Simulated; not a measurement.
Question: All-electron atom: Cf20+ in [Xe] 4f14 5d10. All-electron calculation, scalar-relativistic Kohn-Sham, SCAN, spin-polarised, spherical densities, finite nucleus; meta-GGA in the generalised Kohn-Sham scheme; Fermi nuclear charge, rms radius 5.84 fm (estimated from 0.836 A^(1/3) + 0.57 fm). Program: a radial shooting solver on a logarithmic mesh with Libxc functionals. Some entries of the table are withheld. Estimate them.

orbital  occ.  eigenvalue (hartree)  r(max) (bohr)  <r^2> (bohr^2)
1s          2             -5000.259       0.007209       0.0002179
2s          2             -972.7472        0.04367        0.003225
2p          6             -791.9765        0.03806        0.002991
3s          2             -263.1001            (1)             (2)
3p          6             -213.4755         0.1285             (3)
3d         10             -174.3906         0.1055         0.01909
4s          2             -81.36573         0.2754         0.09375
4p          6             -65.10801         0.2971          0.1111
4d         10             -50.13035         0.2995          0.1201
4f         14             -34.89081         0.2569          0.1140
5s          2             -30.23062         0.5598          0.3756
5p          6             -24.87551         0.6207          0.4648
5d         10             -19.46153         0.6803          0.5752

Answer: 
(1) 3s r(max) (bohr): 0.1241
(2) 3s <r^2> (bohr^2): 0.02066
(3) 3p <r^2> (bohr^2): 0.02276

Time and hardware: the run behind this needed 0.26 s of wall time on one thread (processor not recorded).
